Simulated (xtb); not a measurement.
xtb input:

```bash
xtb mol.xyz --gfn 1 --sp --chrg 0 --uhf 1
```
mol.xyz:
```
2

Be    -0.00000000    -0.00000000    -0.95051621
F      0.00000000     0.00000000     0.42245165
```

### Question
Which total energy does the run end on?

### Answer
-5.89646 Eh (GFN1-xTB).
